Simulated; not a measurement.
Results of a calculation; reference values are marked as such.
All-electron atom: Fm3+ in [Rn] 5f10 6d1 (not the ground configuration). Code: a radial shooting solver on a logarithmic mesh with Libxc functionals. Model: Dirac Kohn-Sham, PBE, spin-unpolarised, spherical densities, point nucleus; open shells fill j = l - 1/2 first.

Radial electron density D(r) = 4 pi r^2 rho(r):

r (bohr),D(r) (e/bohr)
0.001982,78.42
0.002687,103.0
0.003641,128.8
0.004934,150.9
0.006688,163.0
0.009136,160.4
0.01238,147.7
0.01678,141.6
0.02274,158.9
0.03082,189.6
0.04177,194.2
0.05661,167.0
0.07734,169.9
0.1048,195.8
0.1421,157.1
0.1925,128.0
0.2609,146.2
0.3536,96.41
0.4831,53.69
0.6547,48.86
0.8874,31.56
1.203,17.94
1.63,8.829
2.209,2.706
3.018,0.4681
4.09,0.05328
5.543,0.002903

D(r) has 4 maxima, at r = 0.00742, 0.0370, 0.105, 0.255 bohr, and minima at 0.0160, 0.0654, 0.184 bohr, inside which lie 2.13, 10.79, 30.27 electrons.

The run behind this took 0.25 s (wall time) on one thread (processor not recorded).
